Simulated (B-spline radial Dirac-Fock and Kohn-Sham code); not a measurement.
**Scattering functions of Cm⁺**

System: Cm⁺ in the configuration [Rn] 5f6 6d1 7s2 (an excited configuration).

These are calculated numbers from a radial finite-basis atomic code; the model is relativistic Hartree-Fock (Dirac-Fock) wave functions, averaged over the configuration. f₀ is the Fourier transform of the spherical electron density, S the Waller-Hartree incoherent function, and s = sin θ/λ.

```
s (Å⁻¹)      f₀       S
      0  95.000   0.000
   0.05  93.550   1.798
    0.1  89.932   5.271
   0.15  85.435   8.647
    0.2  80.805  11.821
   0.25  76.282  14.762
    0.3  71.966  17.509
   0.35  67.935  20.128
    0.4  64.234  22.603
   0.45  60.868  24.900
    0.5  57.808  27.026
    0.6  52.451  30.929
    0.7  47.883  34.549
    0.8  43.925  37.925
    0.9  40.470  41.059
      1  37.432  43.963
    1.1  34.734  46.632
    1.2  32.305  49.048
    1.4  28.052  53.142
    1.6  24.437  56.490
    1.8  21.412  59.404
      2  18.974  62.060
    2.5  15.050  67.924
      3  12.878  72.728
    3.5  11.172  76.410
      4   9.557  79.171
      5   6.948  83.046
      6   5.478  85.726
```

f₀ starts at the number of electrons, 95, and has fallen to half at s ≈ 0.71 Å⁻¹. The sum of ⟨r²⟩ over the electrons is 82.89 bohr².
